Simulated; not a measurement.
Trial structure: Ti(OH)4 (intended: bonds 4 H–O, 4 O–Ti), every atom displaced at random, sigma 0.30 A.

```xyz
9

Ti    -0.1842     0.2378     0.2761
O      1.5087    -0.3233    -0.8158
H      2.8181    -0.7335    -1.1611
O      0.1683    -0.0067     1.6384
H      0.8341     1.0770     2.6682
O     -1.1280     1.3615    -0.3704
H     -1.1626     1.4627    -1.8599
O     -1.2752    -1.1189    -0.4984
H     -1.5792    -1.9566     0.1229
```
Charge 0, spin multiplicity 3.

**Question.** Describe the outcome of relaxing it with PBE0/def2-TZVP, unrestricted as run.

**Answer.** After 34 energy evaluations the energy has fallen by 231.5 kcal/mol and it ends as separated H3O4Ti + H (closest contact O4···H5 3.4 Å). Against the start: Newly counted as bonds: O2–H3 (1.41 → 0.96 Å), O6–H7 (1.49 → 0.96 Å). The end point (C1): very flat minimum (lowest mode 7i cm⁻¹; its symmetry is not resolved).

Final geometry:
```xyz
9

Ti    -0.1142    -0.0797    -0.2490
O      1.6270    -0.2759    -0.6508
H      2.1279    -1.0062    -1.0164
O     -0.2078     0.0487     1.5785
H      1.6300     1.9155     3.7956
O     -0.8166     1.4430    -0.8967
H     -1.6141     1.6281    -1.3945
O     -1.0568    -1.5001    -0.8037
H     -1.5754    -2.1735    -0.3629
```

Another start of this set ends 39.1 kcal/mol lower at this level (the intended structure, bonds 4 H–O, 4 O–Ti; C1). At the end point <S²> = 2.01. The multiplicity was held at 3; other spin states were not compared, and one may lie lower. Which piece holds the spin is not read from the run. Distances between the pieces and their soft modes are only loosely converged. Bonds are judged by distance (1.2 times the sum of covalent radii, 1.32 for bridging hydrogen, 1.5 where pieces are held stiffly; atoms across a flat four-ring of two O, N, S or halogen bridges, and doubly bridged s-block atoms, are not joined).
